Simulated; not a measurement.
`[SiH3]OBC=S`, 10 atoms. The species carries charge 0 and has multiplicity 1. All runs use 4 threads of an Intel Xeon 6975P-C on a shared host. Correlated methods freeze the cores.

(1) Give the basis size and wall time and peak host memory of each of these runs. RKS BLYP-D4/def2-TZVPP energy; RKS PBE0-D4/def2-TZVP relaxation (62 steps); direct RPA on PBE orbitals/def2-TZVPP energy; RHF-MP2/def2-QZVPP energy; RKS PBE-QIDH (frozen core)/def2-TZVPP energy; RKS CAM-B3LYP-D4/def2-TZVPP energy; RKS SPW92 (LDA)/def2-TZVPP energy; RKS ωB97M-V/def2-SVP energy; RHF-CCSD(T)/def2-TZVPP energy; RKS PBE0-D4/def2-TZVP frequencies; RHF-CCSD(T)/def2-SVP energy; RKS PBE0-D4/def2-QZVPP energy. (An estimate is asked.)

Results:

(1) The program gave: Other jobs shared the machine, so times are rough.

| level | job | functions | wall time | peak host memory (GiB) |
| --- | --- | --- | --- | --- |
| RKS SPW92 (LDA)/def2-TZVPP | energy | 247 | 0.85 s | 0.33 |
| RKS BLYP-D4/def2-TZVPP | energy | 247 | 1.2 s | 0.33 |
| RKS CAM-B3LYP-D4/def2-TZVPP | energy | 247 | 1.8 s | 0.7 |
| RKS ωB97M-V/def2-SVP | energy | 103 | 1.9 s | 0.32 |
| RHF-CCSD(T)/def2-SVP | energy | 103 | 2.1 s | 0.44 |
| direct RPA on PBE orbitals/def2-TZVPP | energy | 247 | 3 s | 0.6 |
| RKS PBE-QIDH (frozen core)/def2-TZVPP | energy | 247 | 3.7 s | 0.65 |
| RKS PBE0-D4/def2-QZVPP | energy | 461 | 3.9 s | 1.6 |
| RHF-MP2/def2-QZVPP | energy | 461 | 12 s | 2.6 |
| RHF-CCSD(T)/def2-TZVPP | energy | 247 | 29 s | 5.2 |
| RKS PBE0-D4/def2-TZVP | frequencies | 197 | 68 s | 0.54 |
| RKS PBE0-D4/def2-TZVP | relaxation (62 steps) | 197 | 100 s | 0.55 |
